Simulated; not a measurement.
Species: Fm4+. Configuration: [Hg] 5f10.5 6p5.5 (fractional occupations, a model configuration).

Calculated with a radial shooting solver on a logarithmic mesh with Libxc functionals: scalar-relativistic Kohn-Sham, BLYP, spin-polarised, spherical densities, finite nucleus; open shells are filled with parallel spins first (spin-orbit coupling, left out, can overturn this in heavy ions); Fermi nuclear charge, rms radius 5.89 fm (estimated from 0.836 A^(1/3) + 0.57 fm).

Energy parts (hartree):
| part | energy |
|---|---|
| total | -34690.6160 |
| kinetic | 42386.5215 |
| electron-nucleus | -89122.6780 |
| Hartree | 12595.7285 |
| exchange-correlation | -550.1879 |

Orbitals (lengths in bohr, moments of r in powers of bohr; <r^-3> diverges for s and p1/2):
| orbital | occ. | eigenvalue (hartree) | <r^-3> |
|---|---|---|---|
| 1s up | 1 | -5241.094 | - |
| 1s down | 1 | -5241.093 | - |
| 2s up | 1 | -1014.200 | - |
| 2s down | 1 | -1014.199 | - |
| 2p up | 3 | -815.6851 | 68340 |
| 2p down | 3 | -815.6836 | 68340 |
| 3s up | 1 | -263.9856 | - |
| 3s down | 1 | -263.9654 | - |
| 3p up | 3 | -209.9113 | 17140 |
| 3p down | 3 | -209.8898 | 17140 |
| 3d up | 5 | -168.8564 | 1750 |
| 3d down | 5 | -168.8392 | 1751 |
| 4s up | 1 | -71.62827 | - |
| 4s down | 1 | -71.61481 | - |
| 4p up | 3 | -54.02392 | 4708 |
| 4p down | 3 | -54.01260 | 4707 |
| 4d up | 5 | -38.38591 | 445.5 |
| 4d down | 5 | -38.37323 | 445.5 |
| 4f up | 7 | -22.57276 | 102.8 |
| 4f down | 7 | -22.55308 | 102.8 |
| 5s up | 1 | -17.78569 | - |
| 5s down | 1 | -17.72521 | - |
| 5p up | 3 | -12.13806 | 1217 |
| 5p down | 3 | -12.06237 | 1222 |
| 5d up | 5 | -6.77886 | 97.04 |
| 5d down | 5 | -6.69235 | 97.49 |
| 6s up | 1 | -3.86287 | - |
| 6s down | 1 | -3.78256 | - |
| 6p up | 3 | -2.48576 | 205.1 |
| 6p down | 2.5 | -2.42392 | 199.8 |
| 5f up | 7 | -1.88169 | 12.54 |
| 5f down | 3.5 | -1.79476 | 12.45 |

The highest occupied level is 5f down at -48.838 eV. The electron density at the nucleus is 1.369e+07 e/bohr^3 (large components only).

The run behind this took 0.45 s of wall time on one thread (processor not recorded).
